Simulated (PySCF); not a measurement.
Job file and geometry (Å, from PBE0-D3(BJ)/def2-SVP) of a spin–spin coupling run on SMILES [O](COCC)[GeH3], C3H10GeO2, B3LYP/pcJ-1 Ge:pcSseg-1 indirect spin-spin coupling, non-relativistic, gas phase (PySCF); density fitting, a coarse starting grid and PySCF grid level 2 are the driver's defaults:

```
{"job": {"kind": "j", "xc": "B3LYP", "basis": "pcJ-1"}, "charge": 0, "multiplicity": 1}
C     -2.537096    -0.574297    -0.361567
C     -1.197533     0.057899    -0.685663
O     -0.233646    -0.133898     0.318245
C      0.305864    -1.424090     0.420303
O      1.580768    -1.338201     0.922143
Ge     2.566049     0.086783     0.427527
H     -2.905552    -0.213682     0.610649
H     -3.281070    -0.317598    -1.131047
H     -2.470315    -1.672361    -0.316132
H     -1.307203     1.148333    -0.789246
H     -0.815427    -0.326006    -1.653851
H     -0.292110    -2.051601     1.110123
H      0.289237    -1.898660    -0.589862
H      2.429754     0.301367    -1.093461
H      2.172909     1.346263     1.212029
H      3.989438    -0.359898     0.794870
```

Problem. What does the program print?

Solution. 
```
coarse grid: 58040 points
cycle   1  E = -2347.4323125508  dE = -1.184e-01  |g| = 1.299e+00  |ddm| = 3.154e+00
cycle   2  E = -2347.0548591936  dE =  3.775e-01  |g| = 1.919e+00  |ddm| = 2.080e+00
cycle   3  E = -2347.6123380598  dE = -5.575e-01  |g| = 3.146e-01  |ddm| = 1.594e+00
cycle   4  E = -2347.6279954104  dE = -1.566e-02  |g| = 9.897e-02  |ddm| = 2.412e-01
cycle   5  E = -2347.6291981218  dE = -1.203e-03  |g| = 3.336e-02  |ddm| = 7.626e-02
cycle   6  E = -2347.6293740624  dE = -1.759e-04  |g| = 8.842e-03  |ddm| = 2.606e-02
cycle   7  E = -2347.6293859909  dE = -1.193e-05  |g| = 1.242e-03  |ddm| = 6.515e-03
cycle   8  E = -2347.6293863034  dE = -3.125e-07  |g| = 4.170e-04  |ddm| = 1.298e-03
final grid: 122800 points
cycle   9  E = -2347.6294245299  dE = -4.287e-08  |g| = 4.947e-04  |ddm| = 1.525e-03
cycle  10  E = -2347.6294244996  dE =  3.031e-08  |g| = 6.202e-04  |ddm| = 8.063e-04
cycle  11  E = -2347.6294245872  dE = -8.765e-08  |g| = 6.076e-05  |ddm| = 4.379e-04
cycle  12  E = -2347.6294245878  dE = -6.103e-10  |g| = 8.101e-06  |ddm| = 4.289e-05
converged SCF energy = -2347.6294245878

Indirect spin-spin couplings (Hz)
  i      j    bonds     total        FC       PSO       DSO        SD
  0 C    1 C    1     39.310    39.762    -0.660     0.208         -
  0 C    2 O    2     -1.590    -1.734     0.152    -0.008         -
  0 C    3 C    3      0.676     0.673    -0.023     0.027         -
  0 C    6 H    1    135.059   133.298     1.108     0.652         -
  0 C    7 H    1    130.057   128.189     1.257     0.610         -
  0 C    8 H    1    132.232   130.358     1.205     0.669         -
  0 C    9 H    2     -1.905    -1.818     0.091    -0.178         -
  0 C   10 H    2      0.429     0.497     0.083    -0.150         -
  0 C   12 H    4      0.804     0.766    -0.035     0.072         -
  1 C    2 O    1     22.565    22.826    -0.112    -0.150         -
  1 C    3 C    2     -0.721    -0.425    -0.307     0.012         -
  1 C    4 O    3      0.425     0.188     0.199     0.037         -
  1 C    6 H    2     -5.938    -5.908     0.061    -0.091         -
  1 C    7 H    2      0.756     0.710     0.141    -0.095         -
  1 C    8 H    2     -5.291    -5.216     0.021    -0.096         -
  1 C    9 H    1    149.926   148.894     0.020     1.012         -
  1 C   10 H    1    140.844   139.738     0.039     1.067         -
  1 C   11 H    3      0.546     0.562     0.155    -0.171         -
  1 C   12 H    3      5.545     5.478    -0.215     0.281         -
  1 C   13 H    5      0.306     0.180    -0.059     0.186         -
  1 C   15 H    5     -0.284     0.048     0.219    -0.551         -
  2 O    3 C    1     23.857    22.984     1.055    -0.182         -
  2 O    6 H    3     -1.204    -1.092    -0.048    -0.064         -
  2 O    7 H    3     -6.408    -6.537    -0.088     0.217         -
  2 O    8 H    3     -1.104    -0.943    -0.163     0.002         -
  2 O    9 H    2    -13.842   -13.288    -0.522    -0.033         -
  2 O   10 H    2     -2.312    -1.725    -0.625     0.039         -
  2 O   11 H    2     -7.123    -6.962    -0.177     0.016         -
  2 O   12 H    2     -2.864    -2.672    -0.192     0.001         -
  2 O   13 H    4     -1.064    -1.027     0.086    -0.122         -
  2 O   14 H    4     -0.616    -0.604     0.184    -0.196         -
  2 O   15 H    4     -1.398    -1.700    -0.142     0.444         -
  3 C    4 O    1     25.339    23.484     2.057    -0.202         -
  3 C    7 H    4      0.165     0.146     0.253    -0.233         -
  3 C    8 H    4      0.236     0.131    -0.263     0.368         -
  3 C    9 H    3     11.616    11.614     0.476    -0.474         -
  3 C   10 H    3      5.250     5.218    -0.179     0.212         -
  3 C   11 H    1    170.022   169.240    -0.549     1.330         -
  3 C   12 H    1    155.823   154.959    -0.553     1.418         -
  3 C   13 H    3      1.212     1.264    -0.060     0.008         -
  3 C   14 H    3     -0.911    -0.693     0.142    -0.360         -
  3 C   15 H    3      4.633     5.096     0.310    -0.773         -
  4 O   11 H    2    -16.596   -16.364    -0.157    -0.075         -
  4 O   12 H    2     -4.425    -4.189    -0.186    -0.050         -
  4 O   13 H    2     -0.546    -0.752    -0.158     0.364         -
  4 O   14 H    2     -2.562    -2.794    -0.163     0.396         -
  4 O   15 H    2    -20.619   -20.713    -0.103     0.197         -
  6 H    7 H    2    -14.636   -14.760     2.664    -2.539         -
  6 H    8 H    2    -12.710   -12.870     2.502    -2.341         -
  6 H    9 H    3      4.687     4.705     0.434    -0.452         -
  6 H   10 H    3     15.507    15.545     2.653    -2.691         -
  6 H   15 H    7     -0.649     0.023     0.615    -1.287         -
  7 H    8 H    2    -14.835   -14.983     2.573    -2.426         -
  7 H    9 H    3      3.196     3.213     0.304    -0.321         -
  7 H   10 H    3      1.521     1.523     0.374    -0.377         -
  7 H   13 H    7      0.177     0.032     0.459    -0.315         -
  7 H   15 H    7     -0.469     0.107     0.674    -1.250         -
  8 H    9 H    3     17.026    17.084     2.669    -2.727         -
  8 H   10 H    3      5.890     5.893     0.242    -0.245         -
  8 H   11 H    5      0.445     0.218    -1.663     1.890         -
  8 H   12 H    5      0.218    -0.007    -1.254     1.480         -
  8 H   14 H    7     -0.159    -0.016     0.624    -0.767         -
  8 H   15 H    7     -0.596     0.030     0.587    -1.213         -
  9 H   10 H    2    -13.390   -13.589     1.888    -1.689         -
  9 H   12 H    4     -0.336    -0.378     1.527    -1.485         -
  9 H   13 H    6      0.484     0.037    -0.223     0.670         -
  9 H   14 H    6      0.470     0.156    -0.240     0.555         -
  9 H   15 H    6     -1.196     0.019     0.719    -1.934         -
 10 H   12 H    4      0.179    -0.249    -2.339     2.767         -
 10 H   13 H    6      0.793    -0.005    -0.930     1.729         -
 10 H   14 H    6     -0.271    -0.004     0.466    -0.732         -
 10 H   15 H    6     -1.158     0.030     0.591    -1.778         -
 11 H   12 H    2     -1.865    -2.268     1.649    -1.246         -
 11 H   13 H    4      0.242     0.692     1.432    -1.883         -
 11 H   14 H    4     -0.284     0.153     1.009    -1.445         -
 11 H   15 H    4     -0.531     0.370     1.227    -2.129         -
 12 H   13 H    4      0.859     0.315    -0.662     1.205         -
 12 H   14 H    4     -0.489     0.653     1.204    -2.346         -
 12 H   15 H    4     -1.563    -0.324     0.848    -2.087         -
 13 H   14 H    2     24.817    28.306     1.005    -4.493         -
 13 H   15 H    2     20.362    23.785     1.050    -4.474         -
 14 H   15 H    2     27.649    31.063     1.085    -4.499         -
```

Size and cost of the density-fitted run: 276 basis functions, 57 s wall time on 1 thread of an Arm Neoverse V2, shared host.
